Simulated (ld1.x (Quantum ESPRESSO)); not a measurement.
**Plane-wave convergence, PAW potential for curium**

curium (Cm), PAW, made with ld1.x (Quantum ESPRESSO) 7.5 (PBEsol, scalar-relativistic). Core [Xe] 4f14 5d10, reference 5f7 6s2 6p6 6d1 7s2 7p0. Waves: 6s (bound): rcut 1.70, rcutus 1.85 bohr; 7s (bound): rcut 1.70, rcutus 1.85 bohr; 6p (bound): rcut 2.20, rcutus 2.75 bohr; 7p (bound, empty): rcut 2.20, rcutus 2.75 bohr; 6d (bound): rcut 3.85, rcutus 4.45 bohr; 6d channel at 2 Ry: rcut 3.85, rcutus 4.45 bohr; 5f (bound): rcut 1.20, rcutus 1.60 bohr; 5f channel at 0.05 Ry: rcut 1.20, rcutus 1.60 bohr. Local part: all-electron potential smoothed inside 2.95 bohr (lloc = -1). Core correction: Bessel-smoothed model core inside 1.20 bohr. Augmentation charge: BESSEL, radius 1.30 bohr.

The pseudo-atom Hamiltonian at the reference potential is diagonalised in spherical Bessel functions j_l(qr) that vanish at 20 bohr, with q² up to the cutoff. All-electron valence levels (Ry): 6s -4.1240, 7s -0.3350, 6p -1.9092, 7p -0.0795, 6d -0.1493, 5f -0.5004.

Q: How do the lowest levels (Ry) of each channel move with the cutoff, and are there ghosts?

A:

```tsv
cutoff (Ry)	s #1	s #2	p #1	p #2	p #3	d #1	d #2	f #1	Σ f·Δε (mRy)
8	-4.0276	-0.3262	-1.9017	-0.0621	0.0569	-0.1493	0.0534	0.0976	4441.1
12	-4.1141	-0.3342	-1.9088	-0.0711	0.0534	-0.1493	0.0534	0.0975	4209.4
18	-4.1237	-0.3348	-1.9091	-0.0792	0.0503	-0.1493	0.0534	0.0974	4186.5
25	-4.1238	-0.3349	-1.9092	-0.0794	0.0503	-0.1493	0.0534	0.0930	4154.8
35	-4.1240	-0.3350	-1.9092	-0.0795	0.0503	-0.1493	0.0534	-0.3680	927.0
45	-4.1240	-0.3350	-1.9092	-0.0795	0.0503	-0.1493	0.0534	-0.4857	103.1
55	-4.1240	-0.3350	-1.9092	-0.0795	0.0503	-0.1493	0.0534	-0.4985	13.5
70	-4.1240	-0.3350	-1.9092	-0.0795	0.0503	-0.1493	0.0534	-0.4992	8.6
90	-4.1240	-0.3350	-1.9092	-0.0795	0.0503	-0.1493	0.0534	-0.5002	1.3
110	-4.1240	-0.3350	-1.9092	-0.0795	0.0503	-0.1493	0.0534	-0.5003	0.9
140	-4.1240	-0.3350	-1.9092	-0.0795	0.0503	-0.1493	0.0534	-0.5004	0.2
400	-4.1240	-0.3350	-1.9092	-0.0795	0.0503	-0.1493	0.0534	-0.5004	0.0
```

Result: no extra level below or beside the all-electron valence levels (s, p, d, f tested); 10 mRy is reached at 70 Ry and 1 mRy at 110 Ry.

Test run stopped at test 3 of 7 (negative rho).

Cost: the calculation behind this took 2.1 s (wall time) on one thread (processor not recorded).
